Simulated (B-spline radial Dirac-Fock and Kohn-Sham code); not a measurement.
## EELS cross sections of the Fm N2 (4p1/2) edge

System: atomic fermium, [Rn] 5f12 7s2. Calculated with a radial B-spline solver, using the first Born approximation with generalised oscillator strengths from a Dirac-Hartree-Slater potential (longitudinal and transverse terms; continuum final states only, so no white lines or fine structure). The edge is taken at 1739.4 eV (orbital energy of the model).

Partial cross sections σ(β, Δ) in barn, integrated over a window Δ above the edge and up to the collection semi-angle β, for parallel illumination:

| E₀ (kV) | β (mrad) | Δ = 25 eV | Δ = 50 eV | Δ = 100 eV | Δ = 200 eV | Δ = 300 eV |
| --- | --- | --- | --- | --- | --- | --- |
| 60 | 10 | 0.908 | 1.78 | 3.42 | 6.37 | 8.93 |
| 60 | 20 | 2.59 | 5.12 | 9.96 | 18.8 | 26.7 |
| 80 | 5 | 0.339 | 0.661 | 1.26 | 2.34 | 3.26 |
| 80 | 10 | 1.13 | 2.20 | 4.24 | 7.92 | 11.1 |
| 80 | 50 | 6.56 | 13.3 | 26.5 | 52.8 | 77.0 |
| 100 | 100 | 10.5 | 21.1 | 42.6 | 91.4 | 139 |
| 120 | 5 | ? | ? | ? | ? | ? |
| 120 | 20 | 3.09 | 6.13 | 12.0 | 22.9 | 32.8 |
| 200 | 5 | 0.785 | 1.53 | 2.93 | 5.45 | 7.65 |
| 200 | 10 | 1.83 | 3.60 | 6.98 | 13.2 | 18.8 |
| 200 | 20 | 3.25 | 6.47 | 12.7 | 24.6 | 35.5 |
| 300 | 10 | 2.12 | 4.17 | 8.13 | 15.5 | 22.2 |
| 300 | 20 | 3.37 | 6.74 | 13.3 | 26.1 | 37.8 |
| 300 | 50 | 5.87 | 11.7 | 23.6 | 49.8 | 75.3 |

Q: Give the row for 120 kV and 5 mrad.

A: 0.498 b for 25 eV, 0.967 b for 50 eV, 1.85 b for 100 eV, 3.43 b for 200 eV, 4.79 b for 300 eV.
